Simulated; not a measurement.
Charge is removed step by step from the 7s1/2 level of neutral francium, starting from [Rn] 7s1. Calculated with a radial shooting solver on a logarithmic mesh with Libxc functionals: Dirac Kohn-Sham, PBEsol, spin-unpolarised, spherical densities, point nucleus.

\begin{tabular}{lrrr}
removed (e) & E - E(0) (eV) & eigenvalue (eV) & E minus straight line (eV) \\ \hline
0 & 0.000 & -2.174 & 0.000 \\
0.25 & 0.651 & -3.038 & -0.342 \\
0.5 & 1.522 & -3.942 & -0.463 \\
0.75 & 2.626 & -4.894 & -0.353 \\
1 & 3.971 & -5.835 & 0.000 \\
\end{tabular}

Removing the whole electron costs 3.971 eV by Delta-SCF, against 2.174 eV from minus the eigenvalue at the starting occupation. Slater's transition state (half an electron removed) gives 3.942 eV. Integrating minus the eigenvalue over the occupation (Janak's theorem) gives 3.969 eV. The mean slope of the eigenvalue, de/dn, is 3.66 eV per electron. Ionisation energy of Fr in the NIST Atomic Spectra Database: 4.073 eV (measured).

Beside tabulated values, note that spin-unpolarised runs miss the spin-polarisation part of the exchange energy of open shells.

Run times: 5 timed runs behind this needed 0.28 to 0.31 s of wall time each (median 0.29 s), on one thread (processor not recorded).
